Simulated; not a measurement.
Reactions of `OBBS`.

Calculated with an electronic-structure code (gas phase, PBE0-D4/def2-TZVP geometries, no zero-point term in ΔE). CCSD(T)/CBS adds triple-zeta CCSD(T) − MP2 to the extrapolated MP2 energy (def2 sets, frozen cores). This one scheme is used for every species. Functionals use def2-TZVPP. B3LYP here is the variant with VWN-RPA as its local correlation; programs differ in this. No spin–orbit coupling; open shells (•) take unrestricted orbitals. Each species was taken in one conformer, which may not be the lowest.

| reaction | CCSD(T)/CBS(def2) (kcal/mol) |
| --- | --- |
| `OBBS` + `[NH2][AlH2]` → `OB[NH][AlH2]` + `BS` | ? |
| `OBBS` → `[BH]O`• + `[BH]S`• | 101.5 |
| `OBBS` + `CC` → `CCBBO` + H₂S | ? |
| `OBBS` + `C[SiH2]F` → `C[SiH](F)BS` + `BO` | ? |
| `OBBS` + `C[NH][AlH][F]` → `O[BH][AlH][F]` + `CNBS` | -1.8 |
| `OBBS` + `NN([SiH3])[SiH3]` → `OBN([SiH3])[SiH3]` + `NBS` | -103.1 |
| `OBBS` + `N[SiH3]` → `OBN[SiH3]` + `BS` | -34.0 |
| `OBBS` + HCl → `SBBCl` + H₂O | 8.2 |
| `OBBS` + `N[Si]1(O)C[SiH2]1` → `OB(O)BS` + `N[SiH]1C[SiH2]1` | -10.1 |
| `OBBS` + `C[Si](N)(F)P` → `PBS` + `C[Si](N)(F)BO` | 3.0 |

Task: Fill in the missing values. (An estimate is asked.)

Result: The calculation gave: `OBBS` + `[NH2][AlH2]` → `OB[NH][AlH2]` + `BS`: -30.0 kcal/mol; `OBBS` + `CC` → `CCBBO` + H₂S: +25.7 kcal/mol; `OBBS` + `C[SiH2]F` → `C[SiH](F)BS` + `BO`: -1.0 kcal/mol.

Largest T1 diagnostic: 0.018, for `[BH]S`•.

Wall-clock times of runs on species here (2 to 13 atoms): PBE0-D4/def2-TZVPP single point (29 runs), 0.2 to 4.6 s each on 2 to 4 threads, plus one NVIDIA H100 GPU for one of the runs; PBE0-D4/def2-TZVP vibrational analysis (24 runs), 0.8 s to 2.4 min each on 2 to 4 threads. They ran on various AMD EPYC, Arm Neoverse and Intel Xeon processors (where recorded). Some hosts and some GPUs were shared, so the times are rough. The program was a development build.
